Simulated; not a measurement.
Species: the silicon ion Si3+. Configuration: [Ne] 3s1.

Calculated with a radial shooting solver on a logarithmic mesh with Libxc functionals: Dirac Kohn-Sham, LDA (Slater exchange, Perdew-Zunger correlation), spin-unpolarised, spherical densities, finite nucleus; Fermi nuclear charge, rms radius 3.1224 fm.

Energy parts (hartree):
part                      energy
total                 -286.68531
kinetic                287.31184
electron-nucleus      -671.05320
Hartree                115.79121
exchange-correlation   -18.73516

Orbitals (lengths in bohr, moments of r in powers of bohr; <r^-3> diverges for s and p1/2; r(max) is where P^2 peaks; r(90%) holds 90 % of the orbital's charge):
orbital  occ.  eigenvalue (hartree)   r(max)  <r^-3>     <r>  r(90%)  small-component weight
1s1/2       2             -66.73853  0.07284       -  0.1116   0.200                2.44e-03
2s1/2       2              -6.43585   0.4552       -  0.5682   0.896                3.49e-04
2p1/2       2              -4.86949   0.3849       -  0.5333   0.896                3.30e-04
2p3/2       4              -4.84548   0.3866   48.42  0.5355   0.900                3.28e-04
3s1/2       1              -1.45874    1.624       -   1.841    2.72                6.28e-05

The highest occupied level is 3s1/2 at -39.694 eV. For comparison, the ionisation energy in NIST's Atomic Spectra Database is 45.142 eV (measured). In exact Kohn-Sham theory the highest level is minus the ionisation energy, but local and semilocal functionals leave it too shallow, through self-interaction and a potential that decays too fast; potentials with the right tail come closer. The density falls to 0.001 e/bohr^3 at r = 3.03 bohr. The electron density at the nucleus is 1890 e/bohr^3.

Beside tabulated values, note that spin-unpolarised runs miss the spin-polarisation part of the exchange energy of open shells.

The run behind this took 0.05 s on one thread (processor not recorded).
